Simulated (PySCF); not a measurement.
$^{29}$Si chemical shifts

Computational details: GFN2-xTB structure, σ from GIAO-PBE0/pcSseg-1, in PySCF 2.14.0 with density-fitted response routines (no solvent model, relativity neglected, equivalent nuclei averaged, one computed conformer).

Shieldings were converted by a linear fit to measured shifts: $^{29}$Si (scatter 8.9 ppm rms, 25.8 ppm with the 6 outliers that the fit left out vs TMS, solution or neat liquid). Occasional misses reach two or three times the rms, and more in compound classes unlike the fitted ones.

Give the $^{29}$Si shifts of `C1CC(N2[SiH2]CC[SiH2]2)C1`, `CCc1c(C)nn([SiH3])c1C`, `[SiH3]C[C@@]1(N2CC2)CC[SiH2]1`, `CN1C[Si@H](C#N)N[SiH2]1`, `[SiH3]OC1=CC=C[SiH2]O1`, `C/N=C\[SiH2]O[SiH3]`, `O[SiH](O)O[SiH2]CCl`, `CC(=O)[C@@H]1C[Si@H]1S[SiH](O)O`, `NC[C@@H]1[SiH2]C=C1CC[SiH3]`, `C/C=C/[Si@@H]1C[C@@H](C)[SiH2]N1`, `C#C[C@H]([SiH2][SiH3])C(=O)O`.

Results:


```
                                                                compound                                             environment  δ (ppm)
                                               C1CC(N2[SiH2]CC[SiH2]2)C1  silicon bonded to C, N, 2 H, in a 5-membered ring (×2)    -29.3
                                                   CCc1c(C)nn([SiH3])c1C                                silicon bonded to N, 3 H    -50.2
   [SiH3:1][CH2:2][C@@:3]1([N:4]2[CH2:5][CH2:6]2)[CH2:7][CH2:8][SiH2:9]1   Si9: silicon bonded to 2 C, 2 H, in a 4-membered ring    -35.7
   [SiH3:1][CH2:2][C@@:3]1([N:4]2[CH2:5][CH2:6]2)[CH2:7][CH2:8][SiH2:9]1                           Si1: silicon bonded to C, 3 H    -66.6
                [CH3:1][N:2]1[CH2:3][Si@H:4]([C:5]#[N:6])[NH:7][SiH2:8]1   Si8: silicon bonded to 2 N, 2 H, in a 5-membered ring    -27.2
                [CH3:1][N:2]1[CH2:3][Si@H:4]([C:5]#[N:6])[NH:7][SiH2:8]1  Si4: silicon bonded to 2 C, N, H, in a 5-membered ring    -40.4
                   [SiH3:1][O:2][C:3]1=[CH:4][CH:5]=[CH:6][SiH2:7][O:8]1  Si7: silicon bonded to C, O, 2 H, in a 6-membered ring    -18.9
                   [SiH3:1][O:2][C:3]1=[CH:4][CH:5]=[CH:6][SiH2:7][O:8]1                           Si1: silicon bonded to O, 3 H    -40.7
                              [CH3:1]/[N:2]=[CH:3]\[SiH2:4][O:5][SiH3:6]                           Si6: silicon bonded to O, 3 H    -42.4
                              [CH3:1]/[N:2]=[CH:3]\[SiH2:4][O:5][SiH3:6]                        Si4: silicon bonded to C, O, 2 H    -45.5
                         [OH:1][SiH:2]([OH:3])[O:4][SiH2:5][CH2:6][Cl:7]                        Si5: silicon bonded to C, O, 2 H    -34.4
                         [OH:1][SiH:2]([OH:3])[O:4][SiH2:5][CH2:6][Cl:7]                           Si2: silicon bonded to 3 O, H    -59.7
[CH3:1][C:2](=[O:3])[C@@H:4]1[CH2:5][Si@H:6]1[S:7][SiH:8]([OH:9])[OH:10]                        Si8: silicon bonded to 2 O, S, H    -39.4
[CH3:1][C:2](=[O:3])[C@@H:4]1[CH2:5][Si@H:6]1[S:7][SiH:8]([OH:9])[OH:10]  Si6: silicon bonded to 2 C, S, H, in a 3-membered ring    -74.7
      [NH2:1][CH2:2][C@@H:3]1[SiH2:4][CH:5]=[C:6]1[CH2:7][CH2:8][SiH3:9]   Si4: silicon bonded to 2 C, 2 H, in a 4-membered ring    -51.2
      [NH2:1][CH2:2][C@@H:3]1[SiH2:4][CH:5]=[C:6]1[CH2:7][CH2:8][SiH3:9]                           Si9: silicon bonded to C, 3 H    -65.0
 [CH3:1]/[CH:2]=[CH:3]/[Si@@H:4]1[CH2:5][C@@H:6]([CH3:7])[SiH2:8][NH:9]1  Si4: silicon bonded to 2 C, N, H, in a 5-membered ring    -16.8
 [CH3:1]/[CH:2]=[CH:3]/[Si@@H:4]1[CH2:5][C@@H:6]([CH3:7])[SiH2:8][NH:9]1  Si8: silicon bonded to C, N, 2 H, in a 5-membered ring    -23.0
                [CH:1]#[C:2][C@H:3]([SiH2:4][SiH3:5])[C:6](=[O:7])[OH:8]                       Si4: silicon bonded to C, Si, 2 H    -47.5
                [CH:1]#[C:2][C@H:3]([SiH2:4][SiH3:5])[C:6](=[O:7])[OH:8]                          Si5: silicon bonded to Si, 3 H   -103.6
```

Cost: 11 timed runs behind this (PBE0/pcSseg-1 NMR shielding; inputs of 14 to 24 atoms) needed 21 s to 2.2 min of wall time each (median 71 s), on one thread of various Arm Neoverse and Intel Xeon processors. The hosts were shared with other jobs.
